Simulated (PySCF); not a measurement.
SeCl₂, SMILES Cl[Se]Cl. Atoms are numbered in the order given.

```xyz
3

Se     0.0000     0.0000     0.6855
Cl     0.0000    -1.6435    -0.6855
Cl     0.0000     1.6435    -0.6855
```
Charge 0, spin multiplicity 1.

Geometry: ωB97X-D3(BJ)/def2-TZVP. The isomer is the one that the SMILES or the coordinates give; other isomers of the formula were not compared.

The numbers are results of PBE/def2-TZVPD (PySCF), not measurements.

Mulliken values depend strongly on the basis, most of all with diffuse functions as here. ESP charges are fitted to the potential on shells at 1.4 to 2.0 van der Waals radii. Atomic charges (e):

```csv
atom,meta-Löwdin,IAO,ESP fit,Mulliken
Se1,[?],0.35,0.12,0.27
Cl2,[?],-0.17,-0.06,-0.14
Cl3,[?],-0.17,-0.06,-0.14
```

### Question
Complete the blanks. (The exact figures need the calculation; the answer reports its results.)

### Answer

- Se1, meta-Löwdin: 0.34
- Cl2, meta-Löwdin: -0.17
- Cl3, meta-Löwdin: -0.17
